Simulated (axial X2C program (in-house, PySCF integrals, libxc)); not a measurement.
# The Al pπ splitting in different molecules (EOM-EA-CCSD)

Computed with an in-house all-electron X2C program for linear molecules (integrals from PySCF): two-component X2C with atomic mean-field Coulomb and Gaunt terms, Dyall basis sets with cores contracted in-house.

The first pair of π-type roots with Ω = 1/2 and 3/2, reached by adding an electron to a closed-shell reference; vertical energies, inner shells frozen. Splitting means E(3/2) − E(1/2).

Basis sets: Al dyall-av3z, At dyall-acv3z, Br dyall-acv3z, F dyall-av3z, H dyall-av3z, Li dyall-acv3z, Pd dyall-acv3z, Pt dyall-acv3z. Correlated electrons in EOM-CCSD (inner shells frozen, about 90 virtual spinors): AlH²⁺ 2, AlH 4, LiAl²⁺ 2, AlF 10, Al₂²⁺ 4, AlBr 10, AlBr²⁺ 8, AlPd⁺ 12, AlPt⁺ 12, AlAt 10.

```json
{"species": "AlH⁺", "reference": "AlH²⁺", "R (Å)": "1.623", "main character": "82% Al pπ, 12% H pπ", "spinor gap ε(3/2) − ε(1/2), HF (cm⁻¹)": "100"}
{"species": "AlH⁻", "reference": "AlH", "R (Å)": "1.669", "main character": "88% Al pπ, 10% H pπ", "spinor gap ε(3/2) − ε(1/2), HF (cm⁻¹)": "n/a"}
{"species": "LiAl⁺", "reference": "LiAl²⁺", "R (Å)": "3.035", "main character": "85% Al pπ, 8% Li pπ", "spinor gap ε(3/2) − ε(1/2), HF (cm⁻¹)": "70"}
{"species": "AlF⁻", "reference": "AlF", "R (Å)": "1.678", "main character": "88% Al pπ, 7% F pπ", "spinor gap ε(3/2) − ε(1/2), HF (cm⁻¹)": "n/a"}
{"species": "Al₂⁺", "reference": "Al₂²⁺", "R (Å)": "2.799", "main character": "86% Al pπ", "spinor gap ε(3/2) − ε(1/2), HF (cm⁻¹)": "70"}
{"species": "AlBr⁻", "reference": "AlBr", "R (Å)": "2.321", "main character": "80% Al pπ, 7% Br dπ", "spinor gap ε(3/2) − ε(1/2), HF (cm⁻¹)": "n/a"}
{"species": "AlBr⁺", "reference": "AlBr²⁺", "R (Å)": "2.187", "main character": "75% Al pπ, 10% Br dπ", "spinor gap ε(3/2) − ε(1/2), HF (cm⁻¹)": "210"}
{"species": "AlPd", "reference": "AlPd⁺", "R (Å)": "2.225", "main character": "67% Al pπ, 21% Pd pπ", "spinor gap ε(3/2) − ε(1/2), HF (cm⁻¹)": "230"}
{"species": "AlPt", "reference": "AlPt⁺", "R (Å)": "2.357", "main character": "67% Al pπ, 21% Pt pπ", "spinor gap ε(3/2) − ε(1/2), HF (cm⁻¹)": "670"}
{"species": "AlAt⁻", "reference": "AlAt", "R (Å)": "2.672", "main character": "75% Al pπ, 11% At dπ", "spinor gap ε(3/2) − ε(1/2), HF (cm⁻¹)": "n/a"}
```

(1) Should these pairs be regular or inverted?

EOM-EA-CCSD gives:

```csv
species,binding Ω = 1/2 (eV),binding Ω = 3/2 (eV),splitting (cm⁻¹),lowest root?
AlH⁺,13.194,13.182,97,no
AlH⁻,0.133,0.129,32,yes
LiAl⁺,10.473,10.464,72,no
AlF⁻,-0.180,-0.181,13,yes
Al₂⁺,11.388,11.380,69,no
AlBr⁻,0.103,0.081,172,yes
AlBr⁺,12.158,12.128,239,no
AlPd,5.130,5.097,267,no
AlPt,5.226,5.113,909,no
AlAt⁻,0.336,0.243,749,yes
```

A negative binding energy means unbound at this level; the spinor gap is withheld where the HF spinor is unbound or of another character. A small p share on a heavy partner can supply much of the splitting, and mixing of Ω = 1/2 with σ states shifts it further.

States that need a further excitation are missing; levels can be off by some tenths of an eV, splittings by less.

Answers

(1) Regular: one electron outside a closed shell puts Ω = 1/2 lowest, with the sign of the spinor gap.

Timing: 10 timed runs behind this (inputs of 2 atoms) needed 1.3 to 17 s of wall time each (median 8.2 s), on one thread of various AMD EPYC, Arm Neoverse and Intel Xeon processors. The hosts were shared with other jobs, which can slow a run.
